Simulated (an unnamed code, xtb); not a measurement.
Species: CH3Mg (charge 0, doublet). SMILES: [Mg][CH3]

Atoms: Mg1, C2, H3, H4, H5. Bonds: Mg1-C2, C2-H3, C2-H4, C2-H5.

Optimised bond lengths (Å) and angles (degrees) at several levels: GFN2-xTB with xtb; SVWN5/def2-TZVP with the unnamed code; MP2/def2-TZVP with the unnamed code.

```json
[
 {"coordinate": "Mg1-C2", "GFN2-xTB": "…", "SVWN5/def2-TZVP": "2.098", "MP2/def2-TZVP": "2.113"},
 {"coordinate": "C2-H3", "GFN2-xTB": "…", "SVWN5/def2-TZVP": "1.102", "MP2/def2-TZVP": "1.094"},
 {"coordinate": "Mg1-C2-H3", "GFN2-xTB": "…", "SVWN5/def2-TZVP": "110.2", "MP2/def2-TZVP": "111.5"},
 {"coordinate": "H3-C2-H4", "GFN2-xTB": "…", "SVWN5/def2-TZVP": "108.7", "MP2/def2-TZVP": "107.3"}
]
```

Q: Complete the blanks.

A: 
- Mg1-C2, GFN2-xTB: 2.180
- C2-H3, GFN2-xTB: 1.096
- Mg1-C2-H3, GFN2-xTB: 111.0
- H3-C2-H4, GFN2-xTB: 108.0
